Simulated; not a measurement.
Q: Excited configurations of the uranium ion U+: one electron is placed in a higher orbital outside [Rn] 5f4. The ground configuration is [Rn] 5f3 7s2. Calculated with a radial shooting solver on a logarithmic mesh with Libxc functionals: Dirac Kohn-Sham, PBE, spin-unpolarised, spherical densities, finite nucleus; open shells fill j = l - 1/2 first; Fermi nuclear charge, rms radius 5.8571 fm. Excitation = E - E(ground); binding = E(ion) - E, where the ion is the core of charge +2; n* = 2/sqrt(2 binding) in atomic units, and the quantum defect is n - n*.

outer orbital  excitation (eV)  binding (eV)     n*  quantum defect  eigenvalue (eV)  <r> (bohr)
6d3/2                    2.185         9.736  2.364           3.636           -6.390       3.174
6f5/2                    8.433         3.488  3.950           2.050           -2.479       8.840
7s1/2                    0.582        11.339  2.191           4.809           -8.660       3.902
7p1/2                    3.610         8.311  2.559           4.441           -6.181       4.767
7d3/2                    7.374         4.547  3.460           3.540           -3.423       7.937

Estimate the row for 7f5/2.

A: excitation (eV) 9.569; binding (eV) 2.352; n* 4.811; quantum defect 2.189; eigenvalue (eV) -1.778; <r> (bohr) 15.06. The Delta-SCF ionisation energy is 11.921 eV (NIST Atomic Spectra Database: 11.6 eV, measured). Self-interaction in the functional shifts the binding energies and quantum defects, so they are the method's values and not measured ones. Spin polarisation and multiplet splitting are left out, so open shells lie too high by an amount that depends on their filling.

Beside tabulated values, note that spin-unpolarised runs miss the spin-polarisation part of the exchange energy of open shells.

Cost: 8 timed runs behind this took 0.17 to 0.25 s of wall time each (median 0.2 s), on one thread (processor not recorded).
